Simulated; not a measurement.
Species: Ac14+. Configuration: [Xe] 4f14 5d7.

Method: Dirac Kohn-Sham, relativistic LDA (MacDonald-Vosko exchange, VWN5 correlation), spin-unpolarised, spherical densities, finite nucleus; open shells fill j = l - 1/2 first; Fermi nuclear charge, rms radius 5.6697 fm; computed with a radial shooting solver on a logarithmic mesh with Libxc functionals.

Energy parts (hartree):
part                       energy
total                 -25642.4419
kinetic                30710.7394
electron-nucleus      -64966.1333
Hartree                 8980.9604
exchange-correlation    -368.0085

Orbitals (lengths in bohr, moments of r in powers of bohr; <r^-3> diverges for s and p1/2; r(90%) holds 90 % of the orbital's charge):
| orbital | occ. | eigenvalue (hartree) | <r^-3> | r(90%) | <1/r> | small-component weight |
|---|---|---|---|---|---|---|
| 1s1/2 | 2 | -3902.096 | - | 0.0266 | 114.9 | 1.17e-01 |
| 2s1/2 | 2 | -727.6441 | - | 0.0942 | 28.87 | 2.74e-02 |
| 2p1/2 | 2 | -702.1314 | - | 0.0818 | 28.83 | 2.75e-02 |
| 2p3/2 | 4 | -584.5174 | 31010 | 0.0948 | 21.86 | 2.36e-02 |
| 3s1/2 | 2 | -188.1091 | - | 0.229 | 10.55 | 9.37e-03 |
| 3p1/2 | 2 | -176.3503 | - | 0.221 | 10.47 | 9.33e-03 |
| 3p3/2 | 4 | -149.4497 | 7588 | 0.245 | 8.628 | 8.18e-03 |
| 3d3/2 | 4 | -130.3395 | 1350 | 0.220 | 8.538 | 8.08e-03 |
| 3d5/2 | 6 | -124.7500 | 1060 | 0.226 | 8.152 | 7.79e-03 |
| 4s1/2 | 2 | -53.18307 | - | 0.485 | 4.525 | 3.36e-03 |
| 4p1/2 | 2 | -47.90373 | - | 0.489 | 4.420 | 3.27e-03 |
| 4p3/2 | 4 | -40.97903 | 1970 | 0.539 | 3.782 | 2.82e-03 |
| 4d3/2 | 4 | -32.41737 | 326.4 | 0.550 | 3.605 | 2.62e-03 |
| 4d5/2 | 6 | -31.12234 | 249.7 | 0.565 | 3.469 | 2.51e-03 |
| 4f5/2 | 6 | -19.84397 | 60.40 | 0.582 | 3.195 | 2.17e-03 |
| 4f7/2 | 8 | -19.51430 | 56.79 | 0.590 | 3.144 | 2.13e-03 |
| 5s1/2 | 2 | -17.87285 | - | 0.992 | 2.020 | 1.08e-03 |
| 5p1/2 | 2 | -15.82958 | - | 1.04 | 1.919 | 1.00e-03 |
| 5p3/2 | 4 | -14.15769 | 479.8 | 1.13 | 1.696 | 8.66e-04 |
| 5d3/2 | 4 | -11.06189 | 68.89 | 1.26 | 1.512 | 7.15e-04 |
| 5d5/2 | 3 | -10.79087 | 52.81 | 1.29 | 1.468 | 6.88e-04 |
| 6s1/2 | 0 | -8.38217 | - | 1.84 | 1.031 | 4.08e-04 |
| 6p1/2 | 0 | -7.58855 | - | 1.94 | 0.9749 | 3.76e-04 |
| 6p3/2 | 0 | -7.05300 | 158.6 | 2.08 | 0.8963 | 3.43e-04 |

The highest occupied level is 5d5/2 at -293.63 eV. Summed over all electrons, <r^2> = 17.01 bohr^2, which gives a Langevin (diamagnetic) susceptibility term of -13.5 x 10^-6 cm^3/mol. The density falls to 0.001 e/bohr^3 at r = 2.05 bohr.

The calculation behind this needed 0.15 s of wall time on one thread (processor not recorded).
